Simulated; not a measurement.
Relaxation of a periodic cell of 17 atoms, Si$_{16}$F (host Si, host structure diamond, interstitial F), cell charge -1, to a largest force component of 0.08 eV/Å in at most 25 steps.

The calculation used DFT PBE-D3(BJ), scalar-relativistic, plane waves, PAW. Settings: accuracy low, PAW set soft_1, cutoff 420 eV, k mesh 2x2x2, fermi-dirac smearing 0.02 eV, no spin polarisation.

```xyz
17
Lattice="0.0000 5.4300 5.4300 5.4300 0.0000 5.4300 5.4300 5.4300 0.0000" Properties=species:S:1:pos:R:3
Si 0.000 0.000 0.000
Si 1.357 1.357 1.357
Si 2.715 2.715 0.000
Si 4.072 4.072 1.357
Si 2.715 0.000 2.715
Si 4.072 1.357 4.072
Si 5.430 2.715 2.715
Si 6.787 4.072 4.072
Si 0.000 2.715 2.715
Si 1.357 4.072 4.072
Si 2.715 5.430 2.715
Si 4.072 6.787 4.072
Si 2.715 2.715 5.430
Si 4.072 4.072 6.787
Si 5.430 5.430 5.430
Si 6.787 6.787 6.787
F 6.099 6.106 8.871
```

**Question.** Where does it end, and by what steps?

**Answer.** The forces met the threshold. Limits of this set-up: a small cell, in which the defect meets its images, low accuracy level, charged cell in a uniform background, uncorrected. After 8 steps the energy has fallen by 0.913 eV; F17 moved furthest, 1.09 Å.

```
step  energy less start (eV)  largest force component (eV/Å)  accepted
   0                  0.0000                           0.622       yes
   1                 -0.1616                           0.236       yes
   2                 -0.1749                           0.154       yes
   3                 -0.2552                           0.400       yes
   4                 -0.4261                           0.515       yes
   5                 -0.6251                           0.495       yes
   6                 -0.8171                           0.353       yes
   7                 -0.9064                           0.100       yes
   8                 -0.9135                           0.005       yes
```

```xyz
17
Lattice="0.0000 5.4300 5.4300 5.4300 0.0000 5.4300 5.4300 5.4300 0.0000" Properties=species:S:1:pos:R:3
Si -0.044 -0.044 -0.033
Si 1.317 1.317 1.330
Si 2.679 2.680 -0.032
Si 4.033 4.033 1.321
Si 2.662 -0.028 2.690
Si 4.021 1.318 4.036
Si 5.386 2.678 2.674
Si 6.747 4.042 4.035
Si -0.028 2.663 2.690
Si 1.317 4.022 4.036
Si 2.678 5.386 2.674
Si 4.042 6.748 4.035
Si 2.663 2.663 5.381
Si 4.032 4.033 6.751
Si 5.401 5.402 5.381
Si 6.747 6.748 6.740
F 6.745 6.746 9.463
```

Whether the end is a true minimum wasn't checked by a vibrational analysis.

Time of the run: 33 s on 1 thread of Intel(R) Xeon(R) 6975P-C (Granite Rapids) (shared host), peak memory 0.6 GiB.
